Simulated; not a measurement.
Calculated with an electronic-structure code (gas phase, PBE0-D4/def2-TZVP geometries, no zero-point term in ΔE). CCSD(T)/CBS adds triple-zeta CCSD(T) − MP2 to the extrapolated MP2 energy (def2 sets, frozen cores). DFT in def2-TZVPP. Scalar relativity is left out up to krypton. One conformer a species, not always the lowest.

Consider the cleavage of the B–Zn bond: `[CH3][Zn][BH]F` + ethanol → `CCOBF` + `[CH3][ZnH]`.

```csv
level,ΔE (kJ/mol)
LDA (SPW92),-196.1
r2SCAN-D4,-193.6
B97M-V,-203.9
CAM-B3LYP-D4,-197.9
HF/def2-TZVPP,-203.6
MP2/def2-QZVPP,-191.9
HF/CBS(def2),-203.9
CCSD/CBS(def2),-186.8
```

Task: What does CCSD(T)/CBS give? (An estimate is asked.)

Result: the program gave: -186.0 kJ/mol. The listed levels differ from it by -10.1, -7.6, -17.9, -11.9, -17.6, -5.9, -17.9, -0.8 kJ/mol.

Largest T1 diagnostic among the species: 0.014.

Leaving LDA and LC-ωPBE aside and taking each functional with its dispersion term where it has one, the values, not all of them listed here, spread over 24.4 kJ/mol, from B97M-V to revPBE-D4. LDA lies −18.0 kJ/mol from PBE without D4. At CCSD(T), def2-SVP lies −16.2 kJ/mol from the extrapolated value and def2-TZVPP −5.0 kJ/mol.

CCSD(T)/CBS has its own doubt, a few kJ/mol, so smaller differences from it don't rank the levels.

Wall-clock times of runs on species here (6 to 11 atoms): LC-wPBE/def2-TZVPP single point (2 runs), 0.9 to 1.2 s each on 4 threads; CCSD(T)/def2-TZVPP single point (2 runs), 30 s to 2.2 min each on 2 to 4 threads. They ran on Arm Neoverse V2 or Intel Xeon Platinum 8488C (where recorded). Some hosts were shared, so the times are rough. The program was a development build.
